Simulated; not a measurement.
silylarsine (H$_{5}$AsSi), singlet, geometry from GFN2-xTB; CAM-B3LYP/pcseg-1.

A correct input:

The program was given this input:
Input:
```yaml
crystal:
  periodic: [false, false, false]
  atoms:
    - {symbol: Si, position_ang: [-1.49296222, 0.17053097, 0.31614310]}
    - {symbol: As, position_ang: [0.75371282, -0.07592101, -0.21903957]}
    - {symbol: H, position_ang: [-2.29367511, -0.77990177, -0.46688108]}
    - {symbol: H, position_ang: [-1.93901103, 1.52536083, -0.03432123]}
    - {symbol: H, position_ang: [-1.81909019, -0.04494677, 1.73089424]}
    - {symbol: H, position_ang: [0.88634284, -1.32044560, 0.60966261]}
    - {symbol: H, position_ang: [1.19438155, 0.73789324, 0.96294779]}
basis:
  gaussian:
    orbitals: pcseg-1.json
hamiltonian:
  xc: cam_b3lyp
```
The basis file holds pcseg-1 in the JSON format of the Basis Set Exchange.

It converges to -2528.22545 Eh.

Edit:
Input:
```diff
   gaussian:
-    orbitals: pcseg-1.json
+  orbitals: pcseg-1.json
 hamiltonian:
```

Predict the outcome of the edited job.

The block under gaussian lost its indent. The program stops before any SCF cycle: `Error: YAML parse error: error: line 12 column 11: 'gaussian:' is empty; name the basis at 'orbitals', or remove the key`.

Edit:
Input:
```diff
 hamiltonian:
-  xc: cam_b3lyp
+  xc: cma_b3lyp
```

What happens when this is run?

The functional is misspelt as cma_b3lyp. The program stops before any SCF cycle: `Error: YAML parse error: error: line 15 column 7: hamiltonian.xc: unknown variant 'cma_b3lyp', expected one of 'lda', 'lda-pw', 'pw92', 'pbe', 'pbesol', 'rpbe', 'revpbe', 'blyp', 'pbe0', 'revpbe0', 'b3lyp', 'b3lyp5', 'hse06', 'wpbeh', 'hiss', 'lc_wpbe', 'cam_b`.

Edit:
```diff
   xc: cam_b3lyp
+magnetization: {spin_polarized: true, initial_magnetization: 1}
```

Predict the outcome of the edited job.

initial_magnetization was given the multiplicity, not the unpaired electrons. The program stops before any SCF cycle: `Error: a molecule whose nuclei and cores have a total charge of 52 cannot have a net charge of 0 together with 1 unpaired electrons`.

Edit:
```diff
   xc: cam_b3lyp
+magnetization: {spin_polarized: true, initial_magnetization: 2}
```

What does the program do after this edit?

2 unpaired electrons were typed, another state of the same parity. The run ends without an error, but with the wrong result: -2528.00239 Eh against -2528.22545 Eh for the correct input (140.0 kcal/mol). Signs: <S^2> 2.00 in place of 0.00.
